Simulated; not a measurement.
The numbers below are computed, except where a source is named.
Zn II, configuration [Ne] 3s2 3p5.5 3d10 4s1 4f0.5 (fractional occupations, a model configuration). Code: a radial shooting solver on a logarithmic mesh with Libxc functionals. Model: scalar-relativistic Kohn-Sham, PBE, spin-polarised, spherical densities, finite nucleus; open shells are filled with parallel spins first; Fermi nuclear charge, rms radius 3.9283 fm.

Radial electron density D(r) = 4 pi r^2 rho(r):

| r (bohr) | D(r) (e/bohr) | spin D(r) |
|---|---|---|
| 0.004265 | 3.657 | 0.00199 |
| 0.005006 | 4.779 | 0.00260 |
| 0.005874 | 6.199 | 0.00338 |
| 0.006838 | 7.871 | 0.00430 |
| 0.008025 | 10.02 | 0.00549 |
| 0.009342 | 12.45 | 0.00686 |
| 0.01096 | 15.44 | 0.00859 |
| 0.01276 | 18.66 | 0.0105 |
| 0.01498 | 22.34 | 0.0129 |
| 0.01758 | 26.17 | 0.0156 |
| 0.02046 | 29.68 | 0.0186 |
| 0.02401 | 32.93 | 0.0224 |
| 0.02795 | 35.24 | 0.0269 |
| 0.0328 | 36.52 | 0.0334 |
| 0.03819 | 36.44 | 0.0423 |
| 0.04481 | 35.06 | 0.0562 |
| 0.05259 | 32.80 | 0.0769 |
| 0.06122 | 30.58 | 0.105 |
| 0.07185 | 29.18 | 0.143 |
| 0.08364 | 29.56 | 0.186 |
| 0.09815 | 32.07 | 0.231 |
| 0.1143 | 35.92 | 0.260 |
| 0.1341 | 39.96 | 0.261 |
| 0.1574 | 41.96 | 0.217 |
| 0.1832 | 40.54 | 0.136 |
| 0.215 | 35.46 | 0.0384 |
| 0.2503 | 28.80 | -0.0134 |
| 0.2937 | 22.61 | 0.0363 |
| 0.3419 | 19.68 | 0.211 |
| 0.4012 | 20.19 | 0.492 |
| 0.4708 | 22.66 | 0.765 |
| 0.5481 | 24.32 | 0.899 |
| 0.6433 | 23.47 | 0.850 |
| 0.7488 | 20.08 | 0.667 |
| 0.8788 | 15.06 | 0.452 |
| 1.023 | 10.35 | 0.335 |
| 1.201 | 6.450 | 0.344 |
| 1.409 | 3.867 | 0.445 |
| 1.64 | 2.386 | 0.543 |
| 1.925 | 1.464 | 0.573 |
| 2.241 | 0.9169 | 0.508 |
| 2.629 | 0.5286 | 0.370 |
| 3.061 | 0.2827 | 0.228 |
| 3.592 | 0.1277 | 0.113 |
| 4.216 | 0.05256 | 0.0496 |
| 4.908 | 0.02751 | 0.0270 |
| 5.759 | 0.02677 | 0.0267 |
| 6.705 | 0.03861 | 0.0386 |
| 7.868 | 0.05485 | 0.0549 |
| 9.159 | 0.06604 | 0.0660 |
| 10.75 | 0.06096 | 0.0610 |
| 12.61 | 0.03961 | 0.0396 |
| 14.68 | 0.02020 | 0.0202 |
| 17.23 | 0.007257 | 0.00726 |
| 20.06 | 0.001862 | 0.00186 |
| 23.54 | 0.0002733 | 0.000273 |

D(r) has 4 maxima, at r = 0.0350, 0.160, 0.566, 9.61 bohr, and minima at 0.0754, 0.362, 5.36 bohr, inside which lie 2.10, 10.96, 28.52 electrons.

The run behind this needed 0.34 s on one thread (processor not recorded).
